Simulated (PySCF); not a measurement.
**Löwdin shares of the frontier orbitals**

Compound: oxepane, C₆H₁₂O.
Cartesian coordinates in Å at the GFN2-xTB level; atoms count from 1:
```
atom  x, y, z in Å
C1    -0.5008    1.2986    0.3301
C2     0.7933    1.2346   -0.4826
C3     1.6749    0.0405   -0.1248
C4     0.9478   -1.3053   -0.2036
O5     0.0368   -1.4696    0.8623
C6    -1.3004   -1.1212    0.5978
C7    -1.5142    0.2335   -0.0935
H8    -0.2737    1.1838    1.3913
H9    -0.9490    2.2842    0.1854
H10    0.5441    1.1984   -1.5467
H11    1.3667    2.1491   -0.3113
H12    2.5375    0.0143   -0.7943
H13    2.0401    0.1533    0.8979
H14    0.4488   -1.4257   -1.1727
H15    1.6810   -2.1123   -0.0928
H16   -1.7697   -1.1145    1.5856
H17   -1.7808   -1.9091   -0.0062
H18   -2.5256    0.5651    0.1483
H19   -1.4668    0.1115   -1.1779
```

Method used: TDDFT wB97X-D/def2-SVPD, vertical, gas phase, core orbitals frozen in the response in PySCF 2.14.0, density-fitted response routines.

Kohn–Sham orbitals with the atoms that hold most of them (Löwdin shares over 4%, at most four atoms; ? is withheld):

| orbital | ε (eV) | atoms |
| --- | --- | --- |
| LUMO+2 | 2.96 | H14 11%, O5 11%, H8 11%, H10 9% |
| LUMO+1 | 2.90 | C3 11%, H12 9%, H11 8%, C6 8% |
| LUMO | 2.41 | ? |
| HOMO | ? | O5 54%, C6 9%, C4 8%, C3 8% |
| HOMO-1 | -10.41 | ? |
| HOMO-2 | -10.74 | C1 17%, C2 16%, C3 14%, H9 11% |
| HOMO-3 | -11.06 | C2 22%, C1 14%, C7 13%, C3 12% |

Q: Which atoms hold the HOMO-1, and with what shares?

A: O5 (bonded to 2 C) 39%; C4 (bonded to C, O and 2 H) 11%; C6 (bonded to C, O and 2 H) 11%; C7 (bonded to 2 C and 2 H) 10%. By element: oxygen 39%, carbon 32% or more.

Q: Which atoms hold the LUMO, and with what shares?

A: C7 (bonded to 2 C and 2 H) 10%; C2 (bonded to 2 C and 2 H) 8%; C4 (bonded to C, O and 2 H) 8%; C6 (bonded to C, O and 2 H) 8%.

Q: What is the HOMO energy, and the HOMO–LUMO gap?

A: ε(HOMO) = -9.05 eV; the gap is 11.46 eV (0.4210 hartree).

Q: The HOMO–LUMO gap is 11.46 eV. Where does the response calculation put the lowest singlet, and from which orbitals?

A: S1 is at 7.36 eV (f = 0.017), 4.09 eV below the gap, made of HOMO→LUMO (72%), HOMO→LUMO+3 (14%). Without the coupling terms of the response equations the lowest excitation would equal the gap.

Next come S2 at 7.96 eV (f 0.029), HOMO→LUMO+2 (67%), HOMO→LUMO+1 (17%); S3 at 8.12 eV (f 0.045), HOMO→LUMO+1 (61%), HOMO→LUMO+2 (19%); S4 at 8.40 eV (f 0.0050), HOMO→LUMO+3 (49%), HOMO→LUMO (18%), HOMO→LUMO+6 (9%); S5 at 8.70 eV (f 0.011), HOMO-1→LUMO (56%).

Löwdin shares depend on the basis, the more so with diffuse functions.

The run took 60 s wall on Arm Neoverse V1, one thread, no GPU (shared host).

One conformer stands for the species.
